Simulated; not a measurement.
Species: Mn III. Configuration: [Ar] 3d4 4p1 (not the ground configuration).

Calculated with a radial shooting solver on a logarithmic mesh with Libxc functionals: Dirac Kohn-Sham, PBE, spin-unpolarised, spherical densities, point nucleus; open shells are shared between the two j in proportion to 2j + 1.

Energy parts (Ry):
| part | energy |
|---|---|
| total | -2313.93381 |
| kinetic | 2343.72369 |
| electron-nucleus | -5485.43753 |
| Hartree | 930.19517 |
| exchange-correlation | -102.41515 |

Orbitals (lengths in bohr, moments of r in powers of bohr; r(max) is where P^2 peaks):
orbital,occ.,eigenvalue (Ry),r(max),<r^4>,<r>
1s1/2,2,-474.4164,0.03987,0.00006401,0.06090
2s1/2,2,-56.64839,0.2325,0.01487,0.2792
2p1/2,2,-48.79681,0.1868,0.01120,0.2451
2p3/2,4,-48.03048,0.1892,0.01166,0.2480
3s1/2,2,-8.21876,0.7341,1.085,0.8444
3p1/2,2,-5.96692,0.7440,1.459,0.8848
3p3/2,4,-5.87106,0.7509,1.515,0.8933
3d3/2,1.6,-2.31348,0.7412,4.682,1.061
3d5/2,2.4,-2.30329,0.7434,4.743,1.064
4p1/2,0.333333,-1.19993,2.528,139.4,2.894
4p3/2,0.666667,-1.19081,2.548,143.1,2.914

The highest occupied level is 4p3/2 at -16.202 eV. The density falls to 0.001 e/bohr^3 at r = 3.93 bohr. Summed over all electrons, <r^2> = 23.20 bohr^2, which gives a Langevin (diamagnetic) susceptibility term of -18.4 x 10^-6 cm^3/mol.

The calculation behind this needed 0.14 s of wall time on one thread (processor not recorded).
